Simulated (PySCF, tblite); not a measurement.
Isomers of C9H7 (doublet state). All values are computed: GFN2-xTB (tblite) harmonic vibrations without scaling, gas phase. The method is semi-empirical: single wavenumbers can be off by several per cent or more. One conformer each. Open shells enter through the occupations alone, without spin polarisation, and single modes of such species can be off by tens of per cent.

Electronic energies: B3LYP/pcH-1 single points on the GFN2-xTB geometries (PySCF, gas phase).

```csv
SMILES,"electronic energy, lowest = 0 (kcal/mol)"
C#CC(=C=C=C)/C=C\[CH2],36.7
C=CC#CC#C[C@@H]1[CH]C1,62.3
C#C/[C]=C(\C#C)C(=C)C,52.5
C#CC1=[C]C=C/C1=C/C,38.0
C#CC1=CC=C/C1=C/[CH2],0.0
C#CC#C[C](C#C)CC,43.7
```

How do GFN2-xTB zero-point energies change the relative energies?

| SMILES | ZPE (kcal/mol) | of it from modes above 1550 cm⁻¹ | electronic (kcal/mol) | with ZPE, lowest = 0 (kcal/mol) | lowest mode (cm⁻¹) | rings |
| --- | --- | --- | --- | --- | --- | --- |
| C#CC1=CC=C/C1=C/[CH2] | 74.3 | 37.0 | 0.0 | 0.0 | 69 | 1 |
| C#CC(=C=C=C)/C=C\[CH2] | 72.2 | 39.9 | 36.7 | 34.5 | 49 | 0 |
| C#CC1=[C]C=C/C1=C/C | 74.7 | 38.9 | 38.0 | 38.3 | 70 | 1 |
| C#CC#C[C](C#C)CC | 72.8 | 40.5 | 43.7 | 42.2 | 19 | 0 |
| C#C/[C]=C(\C#C)C(=C)C | 71.9 | 42.6 | 52.5 | 50.1 | 29 | 0 |
| C=CC#CC#C[C@@H]1[CH]C1 | 73.1 | 39.5 | 62.3 | 61.0 | 3i | 1 |

The zero-point energies span 2.8 kcal/mol, from `C#C/[C]=C(\C#C)C(=C)C` to `C#CC1=[C]C=C/C1=C/C`. Slightly imaginary modes are left out of the zero-point energy: `C=CC#CC#C[C@@H]1[CH]C1` 2.7i cm⁻¹. The order is unchanged.

And how do the electronic energies of GFN2-xTB itself compare?

`C#CC1=CC=C/C1=C/[CH2]` 0.0; `C#CC(=C=C=C)/C=C\[CH2]` 43.9; `C#CC1=[C]C=C/C1=C/C` 40.1; `C#CC#C[C](C#C)CC` 45.0; `C#C/[C]=C(\C#C)C(=C)C` 57.5; `C=CC#CC#C[C@@H]1[CH]C1` 65.2 kcal/mol, lowest = 0. Against the energies above, taken from the same isomer `C#CC1=CC=C/C1=C/[CH2]`, the largest difference is 7.2 kcal/mol.

What do entropy and thermal enthalpy add at 298.15 K and 1 bar (rigid rotor, harmonic oscillator, one conformer each)?

```csv
SMILES,point group,symmetry number,S (cal/(mol K)),H − H(0) (kcal/mol),ZPE + H − H(0) − TS (kcal/mol)
C#CC1=CC=C/C1=C/[CH2],Cs,1,91.5,6.03,53.1
C#CC(=C=C=C)/C=C\[CH2],Cs,1,100.9,7.15,49.2
C#C/[C]=C(\C#C)C(=C)C,Cs,1,105.1,7.56,48.2
```

S holds R ln(2S + 1) for the spin.

Not tabulated: `C#CC1=[C]C=C/C1=C/C` (point group not settled); `C#CC#C[C](C#C)CC` (lowest mode only 19 cm⁻¹); `C=CC#CC#C[C@@H]1[CH]C1` (lowest mode only 3i cm⁻¹).

Wall time of the runs with 16 atoms in the input: PySCF (6 runs), 86 s to 3.3 min each. They ran on one thread of various Arm Neoverse and Intel Xeon processors. Each time covers all that its run computed. The hosts were shared with other jobs.
